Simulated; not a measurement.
Species: Bk+. Configuration: [Rn] 5f7 6d1 7s1 7p1 (not the ground configuration). Calculated with a radial shooting solver on a logarithmic mesh with Libxc functionals: scalar-relativistic Kohn-Sham, PBEsol, spin-polarised, spherical densities, finite nucleus; open shells are filled with parallel spins first (spin-orbit coupling, left out, can overturn this in heavy ions); Fermi nuclear charge, rms radius 5.82 fm (estimated from 0.836 A^(1/3) + 0.57 fm).

Normalised radial functions P(r) = r R(r), r in bohr:

```
   r/bohr * 5f up (the largest magnitude, 1.02, reaches the edge; | marks zero)
  0.00136                             *
 0.001873                             *
   0.0026                             *
  0.00358                             *
 0.004931                             *
 0.006845                             *
 0.009426                             *
  0.01298                             *
  0.01802                             *
  0.02482                             *
  0.03445                             *
  0.04744                             |*
  0.06533                             | *
  0.09069                             |    *
   0.1249                             |        *
    0.172                             |            *
   0.2388                             |             *
   0.3288                             |      *
   0.4528                      *      |
   0.6286        *                    |
   0.8657  *                          |
    1.192      *                      |
    1.655              *              |
    2.279                      *      |
    3.138                           * |
    4.357                            *|
        6                             *
    8.262                             *
    11.47                             *
```

5f up: eigenvalue -22.776 eV, 1 radial node at r = 0.392 bohr, <r> = 1.12 bohr, 90 % of the charge inside 1.77 bohr.

Time and hardware: the run behind this took 0.28 s (wall time) on one thread (processor not recorded).
